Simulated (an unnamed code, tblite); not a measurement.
Cost and result up the ladder for Cu(C2H4)Br (C2H4BrCu) (8 atoms). Total charge 0; singlet. Geometry: PBE0-D4/def2-SVP.

```xyz
8

Cu    0.480   -0.444    1.033
C     0.236   -0.012   -0.961
C    -0.797    0.531   -0.247
H     1.117    0.581   -1.229
H     0.140   -0.988   -1.449
H    -1.754    0.008   -0.141
H    -0.776    1.577    0.080
Br    1.353   -1.252    2.914
```

The unnamed code on 4 threads of Arm Neoverse V1 on a shared host; xTB runs through tblite. Times are rough, summed over both states, and most runs start from the orbitals of an earlier one. PBE0-D4/def2-TZVP serves as the yardstick here, not as an exact answer. The other state is a doublet.

The xTB rows come from tblite.

Raw xTB energies of ions are shifted by several eV.

| level | functions | wall time |
| --- | --- | --- |
| GFN1-xTB | 34 | – |
| GFN2-xTB | 30 | – |
| PBE-D4/def2-TZVP | 179 | 7.1 s |
| r2SCAN-D4/def2-TZVP | 179 | 17 s |
| PBE0-D4/def2-TZVP (with forces) | 179 | 20 s |

Question: Estimate what each level gives for the vertical IE (eV).

Answer: 
| level | vertical IE (eV) | difference from PBE0-D4/def2-TZVP (eV) |
| --- | --- | --- |
| GFN1-xTB | 14.06 | 4.91 |
| GFN2-xTB | 13.68 | 4.54 |
| PBE-D4/def2-TZVP | 9.04 | -0.11 |
| r2SCAN-D4/def2-TZVP | 9.10 | -0.05 |
| PBE0-D4/def2-TZVP (with forces) | 9.14 | 0.00 |
